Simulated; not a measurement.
Reaction (cleavage of the Si–Si bond): `CS[SiH2][SiH2]S` + CH₃OH → `CO[SiH2]S` + `CS[SiH3]`

Gas-phase electronic energies from the program, PBE0-D4/def2-TZVP geometries. CCSD(T)/CBS is the MP2 limit (def2-TZVPP, def2-QZVPP) plus CCSD(T) − MP2 in def2-TZVPP, frozen cores. This one scheme is used for every species. DFT in def2-TZVPP. B3LYP here is the variant with VWN-RPA as its local correlation; programs differ in this. One conformer a species, not always the lowest.

Problem. Is it downhill or uphill in electronic energy at CCSD(T)/CBS, and by how much? (Best estimate.)

Solution. The calculation gave: Downhill: ΔE = -0.90 eV.

Problem. What do these levels give: r2SCAN-D4, PBE0-D4, B3LYP-D4, ωB97M-V, PBE, PBE0, B3LYP, HF/def2-TZVPP, MP2/def2-TZVPP, CCSD(T)/def2-TZVPP, HF/def2-QZVPP, CCSD/CBS(def2)? (An estimate is asked.)

Solution. The calculation gave: r2SCAN-D4 -0.86, PBE0-D4 -0.71, B3LYP-D4 -0.89, ωB97M-V -0.96, PBE -0.72, PBE0 -0.79, B3LYP -1.03, HF/def2-TZVPP -1.31, MP2/def2-TZVPP -0.97, CCSD(T)/def2-TZVPP -0.94, HF/def2-QZVPP -1.33, CCSD/CBS(def2) -0.96 eV.

Largest T1 diagnostic among the species: 0.012.

From PBE to PBE0 (25 % exact exchange), in def2-TZVPP and without D4, ΔE moves by −0.07 eV. In def2-TZVPP, CCSD(T) changes the Hartree–Fock value by +0.37 eV (the triples alone add +0.06 eV) and MP2 changes it by +0.33 eV.

Wall-clock times of runs on species here (6 to 13 atoms): PBE0-D4/def2-TZVPP single point (4 runs), 1.2 to 10 s each on 2 to 4 threads; CCSD(T)/def2-QZVPP single point (2 runs), 14 to 87 s each on 2 threads, plus one NVIDIA H100 GPU for one of the runs. They ran on various AMD EPYC, Arm Neoverse and Intel Xeon processors (where recorded). Some hosts and some GPUs were shared with other jobs. The program was a development build.
